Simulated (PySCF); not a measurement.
Isomers of C6H11FO, mass 118.079 u with the commonest isotopes. Theory: PBE0/pcSseg-1 in PySCF (dipole) on a GFN2-xTB geometry, gas phase. One conformer each, none proved a minimum here; rigid rotors.

Question: Order these by rotational constant C, largest first.
A. `[F:1][CH2:2][CH2:3][C@@H:4]1[CH2:5][CH2:6][O:7][CH2:8]1` with F1–C2–C3–C4 65°, C2–C3–C4–C5 -171°, C3–C4–C5–C6 -136°, C4–C5–C6–O7 33°, C5–C6–O7–C8 -41°, C6–O7–C8–C4 32°
B. `[CH2:1]=[C:2]([CH3:3])[C@H:4]([F:5])[CH2:6][O:7][CH3:8]` with C1–C2–C4–F5 27°, C2–C4–C6–O7 -72°, C4–C6–O7–C8 180°
C. `[CH3:1][CH2:2]/[CH:3]=[C:4](/[CH2:5][F:6])[O:7][CH3:8]` with C1–C2–C3–C4 112°, C3–C4–C5–F6 -105°, C3–C4–O7–C8 162°
D. `[CH3:1][O:2][C@H:3]1[CH2:4][C@@:5]([CH3:6])([F:7])[CH2:8]1` with C1–O2–C3–C4 -179°, O2–C3–C4–C5 133°, C3–C4–C5–C6 106°, C4–C5–C8–C3 13°, O2–C3–C8–C5 -129°

Answer: D (1113 MHz), B (1061 MHz), A (995.5 MHz), C (918.4 MHz).

Question: Order these by out-of-plane moment Σ m c² = (Ia + Ib − Ic)/2, smallest first.
A. `[CH3:1][O:2][C@H:3]1[CH2:4][C@@:5]([CH3:6])([F:7])[CH2:8]1` with C1–O2–C3–C4 -179°, O2–C3–C4–C5 133°, C3–C4–C5–C6 106°, C4–C5–C8–C3 13°, O2–C3–C8–C5 -129°
B. `[F:1][CH2:2][CH2:3][C@@H:4]1[CH2:5][CH2:6][O:7][CH2:8]1` with F1–C2–C3–C4 65°, C2–C3–C4–C5 -171°, C3–C4–C5–C6 -136°, C4–C5–C6–O7 33°, C5–C6–O7–C8 -41°, C6–O7–C8–C4 32°
C. `[CH3:1][CH2:2][CH2:3][C@H:4]([CH3:5])[C:6](=[O:7])[F:8]` with C1–C2–C3–C4 179°, C2–C3–C4–C5 -178°, C3–C4–C6–O7 -124°
D. `[CH2:1]=[C:2]([CH3:3])[C@H:4]([F:5])[CH2:6][O:7][CH3:8]` with C1–C2–C4–F5 27°, C2–C4–C6–O7 -72°, C4–C6–O7–C8 180°
E. `[CH3:1][CH2:2]/[CH:3]=[C:4](/[CH2:5][F:6])[O:7][CH3:8]` with C1–C2–C3–C4 112°, C3–C4–C5–F6 -105°, C3–C4–O7–C8 162°

Answer: E (24.49 u·Å²), B (34.18 u·Å²), D (38.42 u·Å²), A (50.09 u·Å²), C (54.50 u·Å²).

Question: Order these by radius of gyration √(Σ m r²/M), largest first.
A. `[CH3:1][CH2:2][CH2:3][C@H:4]([CH3:5])[C:6](=[O:7])[F:8]` with C1–C2–C3–C4 179°, C2–C3–C4–C5 -178°, C3–C4–C6–O7 -124°
B. `[CH3:1][O:2][C@H:3]1[CH2:4][C@@:5]([CH3:6])([F:7])[CH2:8]1` with C1–O2–C3–C4 -179°, O2–C3–C4–C5 133°, C3–C4–C5–C6 106°, C4–C5–C8–C3 13°, O2–C3–C8–C5 -129°
C. `[F:1][CH2:2][CH2:3][C@@H:4]1[CH2:5][CH2:6][O:7][CH2:8]1` with F1–C2–C3–C4 65°, C2–C3–C4–C5 -171°, C3–C4–C5–C6 -136°, C4–C5–C6–O7 33°, C5–C6–O7–C8 -41°, C6–O7–C8–C4 32°
D. `[CH3:1][CH2:2]/[CH:3]=[C:4](/[CH2:5][F:6])[O:7][CH3:8]` with C1–C2–C3–C4 112°, C3–C4–C5–F6 -105°, C3–C4–O7–C8 162°

Answer: D (2.206 Å), C (2.142 Å), A (2.103 Å), B (2.067 Å).

```tsv
SMILES	point group	Ia (u·Å²)	Ib (u·Å²)	Ic (u·Å²)	κ	μa (D)	μb (D)	μc (D)
CO[C@H]1C[C@@](C)(F)C1	C1	110.28	444.13	454.24	-0.99	1.01	2.31	0.66
C=C(C)[C@H](F)COC	C1	182.62	370.34	476.12	-0.64	1.89	0.76	0.50
FCC[C@@H]1CCOC1	C1	105.43	470.58	507.66	-0.96	0.08	0.68	0.78
CC/C=C(/CF)OC	C1	150.26	449.02	550.29	-0.83	0.02	0.28	1.14
CCC[C@H](C)C(=O)F	C1	180.42	396.53	467.95	-0.77	1.77	2.63	0.19
```

Time and hardware: 5 timed runs behind this (PBE0/pcSseg-1 NMR shielding; inputs of 19 atoms) needed 27 to 96 s of wall time each (median 30 s), on one thread of various Arm Neoverse and Intel Xeon processors (where recorded). Some hosts were shared with other jobs, which can slow a run.
